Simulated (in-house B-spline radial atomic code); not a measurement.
The outermost shell (largest non-relativistic mean radius) with and without relativity; Dirac values are averaged over j. Computed with a radial B-spline atomic code at the basis-set limit: non-relativistic Hartree-Fock and Dirac-Hartree-Fock, averages of the configuration (point nuclei without relativity, finite nuclei with it).

| ion | configuration | outermost shell | radius non-relativistic (bohr) | radius Dirac (bohr) | radius change (%) | level non-relativistic (eV) | level Dirac (eV) | spin-orbit splitting (eV) |
| --- | --- | --- | --- | --- | --- | --- | --- | --- |
| Bk | [Rn] 5f9 7s2 | 7s | 5.0462 | 4.2911 | -14.963 | -4.473 | -5.3401 | - |
| Cf | [Rn] 5f10 7s2 | 7s | 5.0067 | 4.2373 | -15.367 | -4.508 | -5.4089 | - |
| Es | [Rn] 5f11 7s2 | 7s | 4.9689 | 4.1843 | -15.791 | -4.542 | -5.4788 | - |
| Fm | [Rn] 5f12 7s2 | 7s | 4.9327 | 4.1322 | -16.228 | -4.575 | -5.5498 | - |
| Md | [Rn] 5f13 7s2 | 7s | 4.8978 | 4.0807 | -16.684 | -4.607 | -5.6223 | - |
| No | [Rn] 5f14 7s2 | 7s | 4.8642 | 4.0298 | -17.153 | -4.639 | -5.6962 | - |
| Lr | [Rn] 5f14 7s2 7p1 | 7p | 5.2528 | 5.2835 | 0.58434 | -4.155 | -3.8426 | 0.96421 |
| Rf | [Rn] 5f14 6d2 7s2 | 7s | 4.4116 | 3.4545 | -21.693 | -5.253 | -7.4442 | - |
| Db | [Rn] 5f14 6d3 7s2 | 7s | 4.2608 | 3.2784 | -23.057 | -5.473 | -8.0771 | - |
| Sg | [Rn] 5f14 6d4 7s2 | 7s | 4.1352 | 3.129 | -24.332 | -5.664 | -8.6771 | - |
| Bh | [Rn] 5f14 6d5 7s2 | 7s | 4.0274 | 2.998 | -25.559 | -5.833 | -9.2628 | - |
| Hs | [Rn] 5f14 6d6 7s2 | 7s | 3.9331 | 2.8806 | -26.759 | -5.985 | -9.8456 | - |
| Mt | [Rn] 5f14 6d7 7s2 | 7s | 3.8493 | 2.7739 | -27.937 | -6.124 | -10.431 | - |
| Ds | [Rn] 5f14 6d9 7s1 | 7s | 4.117 | 2.7152 | -34.05 | -5.393 | -10.841 | - |

Cost: 28 timed runs behind this needed 0.11 to 3.3 s of wall time each (median 1.1 s), on one thread (processor not recorded).
